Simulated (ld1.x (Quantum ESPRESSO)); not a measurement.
# Transferability test, ultrasoft potential for Os

osmium, ultrasoft, made with ld1.x (Quantum ESPRESSO) 7.5 (PBE, scalar-relativistic). Core [Kr] 4d10, reference 4f14 5s2 5p6 5d6 6s2 6p0. Waves: 5s (bound): rcut 1.30, rcutus 1.40 bohr; 6s (bound): rcut 1.30, rcutus 1.40 bohr; 5p (bound): rcut 1.70, rcutus 1.95 bohr; 6p (bound, empty): rcut 1.70, rcutus 1.95 bohr; 5d (bound): rcut 1.15, rcutus 1.50 bohr; 5d channel at -0.1 Ry: rcut 1.15, rcutus 1.50 bohr; 4f (bound): rcut 0.80, rcutus 1.05 bohr; 4f channel at -1.6 Ry: rcut 0.80, rcutus 1.05 bohr. Local part: all-electron potential smoothed inside 1.30 bohr (lloc = -1). Core correction: Bessel-smoothed model core, default radius (core density twice the valence density). Augmentation charge: PSQ, radius 0.75 bohr.

Energies are relative to the spin-unpolarised reference configuration 4f14 5s2 5p6 5d6 6s2 6p0; without spin polarisation the order of configurations can differ from experiment. Not all tests gave a result: test run stopped at test 4 of 7 (negative rho).

Its overlap operator is not positive definite in a basis up to 400 Ry (lowest eigenvalue p -0.17), so the file is unfit for use: the generalised eigenproblem breaks down once the basis is large enough, and its test numbers describe a broken file.

```csv
valence configuration,charge,ΔE all-electron (eV),error AE − PS (meV)
4f14 5s2 5p6 5d6 6s1 6p0,+1,9.577,-3.2
4f14 5s2 5p6 5d6 6s0 6p0,+2,26.491,-8.5
4f14 5s2 5p6 5d5 6s0 6p0,+3,55.338,-9.6
```

The ghost test of this file was not conclusive.

The calculation behind this needed 2.8 s of wall time on one thread (processor not recorded).
